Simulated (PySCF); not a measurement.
# J couplings in `COc1ccc([Se]C)cc1`, C8H10OSe

Geometry (Å), atoms numbered from 1 in this order:
```xyz
20

C    -3.734    0.388   -0.539
O    -2.633   -0.206   -1.163
C    -1.415   -0.064   -0.598
C    -0.349   -0.704   -1.240
C     0.941   -0.616   -0.731
C     1.202    0.122    0.430
Se    2.927    0.295    1.221
C     4.018   -0.499   -0.165
C     0.135    0.763    1.064
C    -1.163    0.673    0.564
H    -3.644    1.489   -0.504
H    -4.616    0.127   -1.137
H    -3.878    0.013    0.490
H    -0.557   -1.277   -2.146
H     1.744   -1.136   -1.255
H     3.808   -1.572   -0.275
H     3.874    0.021   -1.121
H     5.059   -0.372    0.161
H     0.312    1.353    1.968
H    -1.967    1.189    1.089
```

[PySCF 2.14.0: indirect couplings; PBE0/pcJ-1 (dyall-v2z on Se), no solvent, Gaussian nuclear model, PBE0-D3(BJ)/def2-SVP geometry]

Non-relativistic values:
```csv
coupling,atoms,J (Hz)
"1J(77Se,13C)",Se7 – C6,-114.7
"1J(77Se,13C)",Se7 – C8,-80.6
"2J(77Se,13C)",Se7 – C5/C9,15.8
"2J(77Se,1H)",Se7 – H16/H17/H18,15.4
"3J(77Se,13C)",Se7 – C4/C10,2.4
"3J(77Se,1H)",Se7 – H15/H19,5.3
"4J(77Se,13C)",Se7 – C3,1.4
"5J(77Se,17O)",Se7 – O2,-1.3
```

**Question.** What do two-component X2C with spin–orbit coupling give?

**Answer.** 
```
    coupling              atoms  with spin–orbit (Hz)
1J(77Se,13C)           Se7 – C6                -136.9
1J(77Se,13C)           Se7 – C8                 -94.2
2J(77Se,13C)        Se7 – C5/C9                  16.3
 2J(77Se,1H)  Se7 – H16/H17/H18                  17.7
3J(77Se,13C)       Se7 – C4/C10                   1.8
 3J(77Se,1H)      Se7 – H15/H19                   5.1
4J(77Se,13C)           Se7 – C3                   1.8
5J(77Se,17O)           Se7 – O2                  -1.4
```

The largest listed coupling, 1J(77Se,13C), ends at 1.19 times its non-relativistic value. Equivalent partners are averaged, as under fast rotation. In the static structure 2J(77Se,13C) spreads over -7.7, 40.3 Hz. In the static structure 2J(77Se,1H) spreads over 2.4, 2.9, 47.7 Hz.

Timing: of two timed runs behind this (inputs of 20 atoms), the shorter took 3.8 min of wall time and the longer 8.6 min, on 1 to 2 threads of AMD EPYC 9R14 or Arm Neoverse V1. The hosts were shared, so the times are rough.
